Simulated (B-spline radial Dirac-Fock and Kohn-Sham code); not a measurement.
**K-line shifts caused by a second vacancy in Fm³⁺**

System: Fm³⁺, [Rn] 5f11, inside a Watson sphere of charge -3 and radius 2.4 Å (a model of the Madelung potential; inside it an electron's potential energy is raised by 18.0 eV).

Input of the calculation (task.json; shells as n, l, electrons):

```json
{"items": [{
  "Z": 100,
  "q": 3,
  "cfg": [[1, 0, 2], [2, 0, 2], [2, 1, 6], [3, 0, 2], [3, 1, 6], [3, 2, 10], [4, 0, 2], [4, 1, 6], [4, 2, 10], [4, 3, 14], [5, 0, 2], [5, 1, 6], [5, 2, 10], [5, 3, 11], [6, 0, 2], [6, 1, 6]],
  "A": 257,
  "rrms": 5.8852,
  "watson": [-3, 2.4],
  "do": ["binding", "quiet", "double"]
}]}
```

Launch: `python xray_run.py task.json out`

These are calculated numbers from a B-spline atomic structure program; the model is ΔSCF Dirac-Fock with Breit, self-energy and vacuum polarisation, finite nucleus, configuration average. Each two-hole energy is an average over J within one jj subconfiguration, not an observable level; in light atoms, where LS coupling holds, the j-resolved values are not observed lines, and for a K spectator the Kα1 hypersatellite is nearly forbidden. The model has no electron correlation.

Lines without a spectator: Kα2 (K-L2) 115278.0 eV, Kα1 (K-L3) 121052.6 eV, Kβ3 (K-M2) 135133.6 eV, Kβ1 (K-M3) 136503.6 eV. Shifts in eV with one spectator hole (a dash: not computed, or left out as unreliable):

```csv
spectator hole,Kα2,Kα1,Kβ3,Kβ1
K (1s),+1639.3,+1892.5,+2164.4,+2225.9
L2 (2p1/2),+244.4,+370.0,–,+607.5
L3 (2p3/2),+116.8,+153.1,+337.8,–
M2 (3p1/2),–,+66.0,+105.5,+127.5
M3 (3p3/2),+20.91,–,+66.0,+71.3
M4 (3d3/2),+5.41,+4.15,–,–
M5 (3d5/2),-1.13,+5.52,–,–
```
